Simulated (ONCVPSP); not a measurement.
What one change does to a pseudopotential (thorium, ONCV)

ONCVPSP 4.0.1 input, shortened (lines: element, Z, core and valence counts, functional; n l f; lmax; l rc ep ncon nbas qcut; lloc lpopt rc5 dvloc0; l nproj debl; icmod fcfact rcfact), PBE, scalar-relativistic:

```
  Th 90.00   13    4        4      upf
    1    0    2.00
    2    0    2.00
    2    1    6.00
    3    0    2.00
    3    1    6.00
    3    2   10.00
    4    0    2.00
    4    1    6.00
    4    2   10.00
    4    3   14.00
    5    0    2.00
    5    1    6.00
    5    2   10.00
    6    0    2.00
    6    1    6.00
    6    2    3.00
    7    0    1.00
    3
    0    2.45    0.00    3    7    4.80
    1    1.95    0.00    3    6    4.60
    2    4.00    0.00    3    7    3.40
    3    3.85    0.44    4    8    3.30
    4    5    1.75    0.00
    0    2    2.40
    1    2    2.50
    2    3    2.50
    3    2    1.50
    0    0.00    0.00
```

In the f channel the program set the typed energies aside and used -0.104, 1.396 Ha.

Change: d: qcut 2.2.

Cutoffs: the cutoffs (Ha) at which the residual kinetic energy of the hardest occupied pseudo-wave falls to 1 and 0.1 mHa per electron; they do not see the model core or the augmentation charge, which bear on the density cutoff. Errors are all-electron minus pseudo energies relative to the spin-unpolarised reference configuration.

Task: How do hardness, ghosts and transferability respond?

Result: The potential gets neither clearly harder nor softer (11 Ha and 29 Ha → 11 Ha and 29 Ha); the p channel sets the loose cutoff, while the largest relative change is in d, which becomes harder; of the 4 tests that both files solve, the error grows in 3 and shrinks in 0 by more than 15 % and 0.3 meV (median size 5.1 → 126.9 meV); the range in which the d phases agree narrows (upper end at the end of the scan → 0.0); neither file shows a bound ghost.

| quantity | base | changed |
| --- | --- | --- |
| cutoff, loose | 11 Ha | 11 Ha |
| cutoff, tight | 29 Ha | 29 Ha |
| loose cutoff by channel | s 8.1 Ha, p 11 Ha, d 3.8 Ha | s 8.1 Ha, p 11 Ha, d 6.7 Ha |
| bound ghosts | none | none |
| GHOST(+) flags under 300 eV | s at 26.0 eV, f at 62.0 eV, p at 134.7 eV, d at 173.2 eV | s at 26.0 eV, f at 62.0 eV, p at 134.7 eV, d at 147.5 eV |
| error for 6s2 6p6 6d2 7s2, meV [ΔE -1.42 eV] | +2.3 | +21 |
| error for 6s2 6p6 6d2 7s1, meV [ΔE 5.47 eV] | +5.6 | -33 |
| error for 6s2 6p6 6d2 7s0, meV [ΔE 17.65 eV] | +4.6 | -221 |
| error for 5f1 6s2 6p6 6d1 7s2, meV [ΔE -1.24 eV] | +593 | +574 |
| s: phases at 2.49 bohr within 0.05 rad from the reference energy up to (Ha; the scan ends near 5) | 0.8 | 0.8 |
| p: phases at 1.98 bohr within 0.05 rad from the reference energy up to (Ha; the scan ends near 5) | 3.4 | 3.4 |
| d: phases at 4.06 bohr within 0.05 rad from the reference energy up to (Ha; the scan ends near 5) | to the end of the scan | 0.0 |
| f: phases at 3.92 bohr within 0.05 rad from the reference energy up to (Ha; the scan ends near 5) | 0.1 | 0.1 |

Base: These tests converged, but a pseudo level misses the all-electron one widely, so the file describes the atom poorly there or has found another state: 5f1 6s2 6p6 6d1 7s2: 5f by 1.5 eV. Changed file: The cutoffs count occupied waves only; projector 3 of the d channel, the hardest unoccupied one, needs 43 Ha at the loose tolerance. These tests converged, but a pseudo level misses the all-electron one widely, so the file describes the atom poorly there or has found another state: 5f1 6s2 6p6 6d1 7s2: 5f by 1.3 eV.

Cost: of two timed runs behind this, the shorter took 8.4 s of wall time and the longer 8.5 s, on one thread (processor not recorded).
